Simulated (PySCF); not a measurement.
An unknown shows these calculated signals:

$^{1}$H NMR (400 MHz, computed): δ 8.91 (s, 1H), 7.92 (m, 1H), 6.79 (m, 1H), 6.06 (m, 1H), 4.45 (s, 3H), 2.36 (s, 3H).

$^{13}$C{$^{1}$H} NMR (computed): δ 166.4 (C), 158.7 (CH), 150.2 (C), 142.4 (CH), 135.1 (CH2), 130.8 (C), 22.7 (CH3).

How the numbers were obtained: σ from GIAO-CAM-B3LYP/pcSseg-1, geometry: PBE0-D3(BJ)/def2-SVP, in PySCF 2.14 (rapidly exchanging positions averaged, no relativistic terms, isolated molecule, one computed conformer).

References, each an isolated molecule treated in the same way: TMS for $^{1}$H (σ = 31.33 ppm), $^{13}$C (σ = 182.45 ppm).

Which of these does the molecule contain: a heteroaromatic ring, a Si–H bond, a ketone, a carboxylic acid, a vinyl group CH=CH2, a CF3 group?

Results:


- A heteroaromatic ring: yes.
- A Si–H bond: yes (δH 4.45 (s)).
- A ketone: no.
- A carboxylic acid: no.
- A vinyl group CH=CH2: yes (δC 135.1, 142.4; δH 7.92 (m), 6.06 (m), 6.79 (m)).
- A CF3 group: no.

The data belong to `C=Cc1nncc(C)c1[SiH3]`, C$_{7}$H$_{10}$N$_{2}$Si; they needn't prove each group on their own.

Carbon signals by region: 1 in the far downfield region (above 160 ppm), 5 in the sp2 and nitrile region (100–160 ppm), 1 below 50 ppm. Above 160 ppm: 166.4, substituted aromatic carbon next to a ring nitrogen.

Shifts are as computed, not scaled to solution data. Of 1328 compounds with measured shifts, 309 miss one by over three times the rms of a fit or turn the order of signals round; such compounds aren't used in these exercises. Signals without a measured value on file couldn't be tested in this way. No couplings were computed; multiplicities are counted from neighbouring protons, with m where these are inequivalent, close in shift, in a saturated or five-membered ring or joined by F or P, and br s for small geminal =CH2 splittings.

Timing: the CAM-B3LYP/pcSseg-1 NMR shielding run behind this (20 atoms in its input) took 50 s (wall time) on one thread of Arm Neoverse V2, with a peak memory of 1.3 GiB. The host was shared with other jobs.
